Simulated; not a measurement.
Species: Hf6O4(OH)4(CF3CO2)12, charge 0, multiplicity 1, gas phase. Level: PBE-D3(BJ)/def2-SVP. The multiplicity was assumed; other spin states weren't computed. def2 core potentials replace the inner electrons of Hf. 1 Ha = 27.2114 eV.

| state (all at the geometry of the parent) | total energy (Ha) |
|---|---|
| parent, N electrons | -7197.33448 |
| N − 1 electrons | -7196.99429 |
| N + 1 electrons | -7197.42844 |

The Kohn–Sham HOMO–LUMO gap of the parent is 3.95 eV, and the atom farthest from the centroid lies 6.7 Å from it.

Work out the vertical ionisation energy, the vertical electron affinity and the fundamental gap. Read what the fundamental gap exceeds the Kohn–Sham gap by as a charging energy e²/C, and give C and the radius of a conducting sphere of that capacitance.

IE = E(N − 1) − E(N) = 0.34019 Ha = 9.26 eV. EA = E(N) − E(N + 1) = 0.09396 Ha = 2.56 eV. Both are measured against an electron at rest far away. Fundamental gap IE − EA = 6.70 eV. The basis has no diffuse functions, which tends to put the anion too high and lower the affinity; PBE's delocalisation error tends to raise the affinity and narrow the gap, and neither effect was measured here. Charging energy U = 6.70 − 3.95 = 2.75 eV. C = e²/U = 0.1602 aF·eV / 2.75 eV = 0.058 aF. A sphere has C = 4πε₀R, so R = 14.40 eV·Å / U = 5.2 Å, against 6.7 Å to the farthest nucleus. The reading is a model: it holds as far as a semilocal functional adds the electron as a classical charge, and a dielectric around the species lowers U.
